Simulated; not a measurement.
Ni(CO)4 (NiC4O4), relaxed as a singlet with RKS PBE-D4/def2-SVP, starting from the GFN2-xTB geometry. Force threshold 0.02 eV/Å.

The restricted singlet is unstable towards broken spin symmetry in Hartree–Fock (as tested in another run); at PBE-D4/def2-SVP this wasn't settled.

Start:

```tsv
atom	x (Å)	y (Å)	z (Å)
Ni1	-0.001	-0.002	-0.002
C2	0.447	-0.431	-1.710
O3	0.729	-0.689	-2.776
C4	-1.247	-1.171	0.612
O5	-2.022	-1.899	1.000
C6	-0.677	1.681	0.040
O7	-1.100	2.731	0.073
C8	1.476	-0.085	1.051
O9	2.394	-0.135	1.711
```

Task: Estimate the energy that the relaxation releases and the steps that it takes.

Result: 0.11 eV, in 3 steps; 1.6 s on 4 threads of AMD EPYC 9R45 on a shared host. No frequencies were taken in this run, so the end may be a saddle point.

Task: Does the start keep its bonding and symmetry?

Result: By distances, no bond broke or formed. The bond that changes most is C6–O7, from 1.13 to 1.15 Å (atoms count from 1). Point group Td at the start, Td at the end, both within 0.05 Å.

Task: Predict the relaxed structure.

Result: 
Cartesian coordinates in Å:
```
Ni -0.0003 -0.0017 -0.0020
C 0.4477 -0.4299 -1.7090
O 0.7338 -0.6949 -2.7950
C -1.2463 -1.1705 0.6123
O -2.0368 -1.9129 1.0065
C -0.6775 1.6814 0.0406
O -1.1089 2.7512 0.0722
C 1.4759 -0.0855 1.0513
O 2.4126 -0.1372 1.7232
```
Bond lengths: 4 × C–Ni 1.81 to 1.82 Å; 4 × C–O 1.15 Å.
